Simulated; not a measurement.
All-electron atom: Si V in [Ne]. All-electron calculation, scalar-relativistic Kohn-Sham, r2SCAN, spin-polarised, spherical densities, finite nucleus; meta-GGA in the generalised Kohn-Sham scheme; Fermi nuclear charge, rms radius 3.1224 fm. Program: a radial shooting solver on a logarithmic mesh with Libxc functionals.

Normalised radial functions P(r) = r R(r), r in bohr:

r             1s       2s
0.008852  0.8040   0.2153
0.009744  0.8736   0.2339
0.01081   0.9545   0.2554
0.0119    1.0343   0.2766
0.01321   1.1263   0.3010
0.01454   1.2164   0.3247
0.01613   1.3193   0.3518
0.01775   1.4190   0.3779
0.0197    1.5315   0.4071
0.02169   1.6391   0.4348
0.02406   1.7586   0.4653
0.02649   1.8706   0.4934
0.02939   1.9925   0.5233
0.03235   2.1039   0.5499
0.0359    2.2212   0.5767
0.03951   2.3244   0.5989
0.04384   2.4278   0.6190
0.04826   2.5129   0.6329
0.05355   2.5908   0.6415
0.05895   2.6463   0.6420
0.06541   2.6854   0.6331
0.072     2.6992   0.6145
0.07989   2.6870   0.5815
0.08794   2.6486   0.5377
0.09758   2.5761   0.4744
0.1074    2.4801   0.4003
0.1192    2.3452   0.3025
0.1312    2.1942   0.1957
0.1456    2.0054   0.0628
0.1602    1.8123  -0.0746
0.1778    1.5893  -0.2371
0.1957    1.3774  -0.3961
0.2172    1.1494  -0.5735
0.239     0.9474  -0.7365
0.2652    0.7455  -0.9057
0.292     0.5796  -1.0488
0.324     0.4253  -1.1823
0.3566    0.3078  -1.2796
0.3957    0.2073  -1.3515
0.4356    0.1374  -1.3831
0.4833    0.0834  -1.3779
0.532     0.0497  -1.3370
0.5903    0.0266  -1.2567
0.6498    0.0140  -1.1542
0.721     0.0064  -1.0198
0.7936    0.0029  -0.8820
0.8806    0.0011  -0.7272
0.9694    0.0004  -0.5874
1.076     0.0001  -0.4470
1.184     0.0000  -0.3330
1.314     0.0000  -0.2302
1.446     0.0000  -0.1556
1.605     0.0000  -0.0959
1.766     0.0000  -0.0577
1.96      0.0000  -0.0310

1s: eigenvalue -1852.1 eV, 0 radial nodes, <r> = 0.111 bohr, 90 % of the charge inside 0.199 bohr. 2s: eigenvalue -196.26 eV, 1 radial node at r = 0.152 bohr, <r> = 0.563 bohr, 90 % of the charge inside 0.884 bohr.

Time and hardware: the run behind this took 0.11 s of wall time on one thread (processor not recorded).
